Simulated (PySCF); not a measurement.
Species: ZnMe(N(SiH3)2), CH9NSi2Zn (singlet state).
SMILES: `[CH3][Zn][N]([SiH3])[SiH3]`

The closed-shell ground state was solved at several levels (PySCF, density fitting, gas phase, non-relativistic). Isolated species at its PBE0-D3(BJ)/def2-SVP geometry, gas phase.

```json
{"level": "PBE/pcSseg-1 (pcSseg-2 on Zn)", "basis functions": "200", "HOMO (eV)": "-5.95", "LUMO (eV)": "-1.33", "gap (eV)": "4.62", "dipole (D)": "1.81"}
{"level": "B3LYP/pcSseg-1 (pcSseg-2 on Zn)", "basis functions": "200", "HOMO (eV)": "-6.98", "LUMO (eV)": "-0.71", "gap (eV)": "6.27", "dipole (D)": "1.75"}
{"level": "PBE0/def2-SVPD", "basis functions": "194", "HOMO (eV)": "-7.24", "LUMO (eV)": "-0.63", "gap (eV)": "6.61", "dipole (D)": "1.63"}
```

Question: Estimate the row for PBE0/pcSseg-1 (pcSseg-2 on Zn), a basis of 200 functions; the other rows only guide the guess.

Answer: HOMO -7.23 eV, LUMO -0.49 eV, gap 6.74 eV, dipole 1.74 D.

Question: Over all these levels, which gives the widest orbital gap and which the narrowest?

Answer: PBE0/pcSseg-1 (pcSseg-2 on Zn) (global hybrid, 25 % exact exchange) has the widest, 6.74 eV, and PBE/pcSseg-1 (pcSseg-2 on Zn) (GGA) the narrowest, 4.62 eV. The two share the basis. From the narrowest to the widest the HOMO moves by -1.28 eV and the LUMO by +0.84 eV.

Question: In the pcSseg-1 (pcSseg-2 on Zn) basis, how does the gap go with the fixed share of exact exchange?

Answer: PBE (0 %) 4.62 eV; B3LYP (20 %) 6.27 eV; PBE0 (25 %) 6.74 eV. Each rise in the share widens the gap here.

Question: How far do the dipole and the HOMO energy spread over the levels?

Answer: The dipole runs from 1.63 to 1.81 D (mean 1.73 D) and the HOMO from -7.24 to -5.95 eV.

Wall times with 14 atoms in the input: PBE/pcSseg-1 Zn:pcSseg-2 NMR shielding, 38 s; B3LYP/pcSseg-1 Zn:pcSseg-2 NMR shielding, 38 s; PBE0/pcSseg-1 Zn:pcSseg-2 NMR shielding, 59 s; TDDFT PBE0/def2-SVPD, 76 s. They ran on one thread of Arm Neoverse V1. The times give a sense of scale, and aren't a controlled comparison. The hosts were shared with other jobs, which can slow a run.
